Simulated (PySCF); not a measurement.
Structure problem from calculated spectra and properties.

Formula: C7H11NO.

- NMR, other nuclei: isotropic shieldings of nuclei other than C and H, by class: 143 (1 N), -100 (1 O) ppm [GIAO PBE0/pcSseg-1]
- 13C NMR: chemical shifts (computed TMS as zero) by class: 170.0 (1 C), 155.3 (1 C), 144.3 (1 C), 127.6 (1 C), 125.1 (1 C), 38.4 (1 C), 31.8 (1 C) ppm [GIAO PBE0/pcSseg-1]
- UV, first state: lowest singlet excitation: 5.30 eV (234 nm, f = 0.079) [TDDFT wB97X-D/def2-SVPD]
- UV, strongest line: among the 10 lowest singlet transitions: S4 at 5.98 eV (207 nm, f = 0.294) [TDDFT wB97X-D/def2-SVPD]
- Triplet: lowest triplet excitation (Tamm–Dancoff): 3.22 eV [TDA wB97X-D/def2-SVPD]
- Rotational structure: rotational constants A, B, C: 2.163, 1.343, 1.160 GHz [PBE0-D3(BJ)/def2-SVP]

Electronic properties: PySCF, gas phase, density fitting. Levels stand in brackets. One conformer (not necessarily the lowest) at the PBE0-D3(BJ)/def2-SVP geometry, without solvent, vibrations or thermal averaging. NMR values are class means; diastereotopic atoms form classes of their own.

**Question.** Propose a structure and show how it fits.

**Answer.** Numbering: `[CH2:1]=[CH:2][C:3](=[CH2:4])[C:5](=[O:6])[N:7]([CH3:8])[CH3:9]`. Its formula, C7H11NO, gives 3 degrees of unsaturation: 0 rings and 3 π bonds in the structure found. 7 carbons fall into 7 classes; from least to most shielded: amide carbonyl carbon [C5] (170.0 ppm), fully substituted alkene carbon [C3] (155.3 ppm), alkene CH carbon [C2] (144.3 ppm), terminal =CH2 carbon [C4] (127.6 ppm), terminal =CH2 carbon [C1] (125.1 ppm), N-methyl carbon [C8] (38.4 ppm), N-methyl carbon [C9] (31.8 ppm). The other shieldings belong to: 143 ppm, amide nitrogen [N7]; -100 ppm, amide oxygen [O6]. The optimised geometry has point group C1 and is an asymmetric top. Structure: `C=CC(=C)C(=O)N(C)C`. Computed isomers that give other values at the same levels: `C=C=CCC(=O)N(C)C` (rotational constant A: 2.824 GHz; this holds for the one conformer computed); `CO[C@@H]1CCC[C@H]1C#N` (rotational constant A: 1.853 GHz; this holds for the one conformer computed); `C=C=CC(=O)NCCC` (rotational constant A: 2.493 GHz; this holds for the one conformer computed). The assignments are read from this structure; whether some other isomer fits the data as well wasn't checked.

The values belong to the conformer `[CH2:1]=[CH:2][C:3](=[CH2:4])[C:5](=[O:6])[N:7]([CH3:8])[CH3:9]`: C1–C2–C3–C4 -178°, C2–C3–C5–O6 -105°, C3–C5–N7–C8 7°.

Wall time of the runs with 20 atoms in the input: PBE0/pcSseg-1 NMR shielding, 30 s; PBE0-D3(BJ)/def2-SVP geometry optimisation (4 runs), 99 s to 6 min each; TDDFT wB97X-D/def2-SVPD, 6.7 min. They ran on one thread of Arm Neoverse N1 or Arm Neoverse V1 (where recorded). The times give a sense of scale, and aren't a controlled comparison. Some hosts were shared with other jobs, which can slow a run.
